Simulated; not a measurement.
Harmonic frequencies (cm⁻¹) at PBE0-D4/def2-TZVP from the program: 84, 108, 125, 156, 218, 379, 520, 587, 660, 715, 733, 774, 820, 860, 911, 935, 944, 952, 967, 1051, 1193, 1318, 1635, 2219, 2220, 2230, 2231, 2231, 3111, 3127.

Each molecule was computed in one conformer, which needn't be the lowest.

Which molecule is it?
A. `F[SiH2]/C=C/[SiH3]`
B. `C=C[SiH2][SiH2]Cl`
C. `FC1([SiH3])C[SiH2]1`
D. `F[SiH]1CC[SiH2]1`

A.

Wall-clock times of runs on species here: PBE0-D4/def2-TZVP vibrational analysis (4 runs), 74 s to 3.5 min each. They ran on 4 threads of various AMD EPYC and Arm Neoverse processors. Shared hosts; development build.
